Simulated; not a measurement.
Consider the formal exchange of groups at a B–C bond: `B/C(C)=C/F` + `C1O[AsH][SiH2]1` → `BC1O[AsH][SiH2]1` + `C/C=C\F`.

Calculated with an electronic-structure code (gas phase, PBE0-D4/def2-TZVP geometries, no zero-point term in ΔE). CCSD(T)/CBS is the MP2 limit (def2-TZVPP, def2-QZVPP) plus CCSD(T) − MP2 in def2-TZVPP, frozen cores. Double bonds are as drawn, so ΔE can hold a change between cis and trans. DFT in def2-TZVPP. For As outer-core shells are correlated without core-valence functions, which leaves a few kJ/mol of doubt a bond. Scalar relativity is left out up to krypton.

`B/C(C)=C/F`:

Cartesian coordinates in Å:
```
B 1.552 0.291 0.044
C 0.039 0.098 0.047
C -0.657 -1.108 -0.511
C -0.634 1.114 0.599
F -1.959 1.146 0.701
H 2.022 1.288 0.513
H 2.280 -0.538 -0.421
H -0.403 -1.239 -1.566
H -0.323 -2.012 0.005
H -1.742 -1.045 -0.425
H -0.175 2.004 1.015
```

`C1O[AsH][SiH2]1`:

```xyz
9

C    -0.766   -0.471   -0.507
O    -1.320   -0.298    0.806
As    0.029    0.343    1.865
Si    0.704    0.733   -0.381
H    -0.424   -1.506   -0.646
H    -1.535   -0.265   -1.257
H     0.872   -0.947    1.887
H     0.412    2.109   -0.864
H     2.029    0.302   -0.902
```

`BC1O[AsH][SiH2]1`:

Cartesian coordinates in Å:
```
B 0.351 1.255 0.808
C 0.978 0.200 -0.060
O 0.967 0.239 -1.480
As -0.311 -0.926 -2.067
Si -0.541 -1.026 0.302
H 0.526 1.148 1.990
H -0.404 2.072 0.370
H 1.853 -0.340 0.317
H -1.470 0.082 -2.113
H -0.168 -2.252 1.050
H -1.782 -0.452 0.883
```

`C/C=C\F`:

Z-matrix (Å, degrees):
```
C
C 1 1.489
H 1 1.094 2 110.9
H 1 1.094 2 110.9 3 118.6
H 1 1.090 2 111.5 3 -120.7
C 2 1.320 1 125.7 3 120.9
H 2 1.085 1 118.7 3 -59.1
F 6 1.342 2 122.5 1 -0.0
H 6 1.083 2 125.4 1 180.0
```

```csv
species,r2SCAN energy (Eh)
`B/C(C)=C/F`,-242.54509
`C1O[AsH][SiH2]1`,-2641.63883
`BC1O[AsH][SiH2]1`,-2667.06250
`C/C=C\F`,-217.11649
```

Work out ΔE.

ΔE = (-2667.06250) + (-217.11649) − (-242.54509) − (-2641.63883) = 0.00493 Eh = +12.9 kJ/mol. CCSD(T)/CBS gives +15.3 kJ/mol.

Largest T1 diagnostic among the species: 0.014.

The D4 term adds −3.3 kJ/mol with B3LYP and −1.8 kJ/mol with PBE0; it sums over pairs of atoms, weighted by their polarisabilities, and B3LYP, whose exchange is more repulsive, gets the larger term. In def2-TZVPP, CCSD(T) changes the Hartree–Fock value by −18.9 kJ/mol (the triples alone add −2.2 kJ/mol) and MP2 changes it by −16.8 kJ/mol.

B3LYP here is the variant with VWN-RPA as its local correlation; programs differ in this.

Wall-clock times of runs on species here (9 to 11 atoms): PBE0-D4/def2-TZVPP single point (4 runs), 1.7 to 2.8 s each on 2 to 4 threads; MP2/def2-QZVPP single point (4 runs), 14 to 28 s each on 2 to 4 threads; PBE0-D4/def2-TZVP relaxation (4 runs), 12 to 31 s each on 2 to 4 threads; PBE0-D4/def2-TZVP vibrational analysis, 93 s on 4 threads; CCSD(T)/def2-TZVPP single point (4 runs), 70 s to 2.1 min each on 2 to 4 threads. They ran on various Arm Neoverse and Intel Xeon processors (where recorded). Some hosts were shared, so the times are rough. The program was a development build.
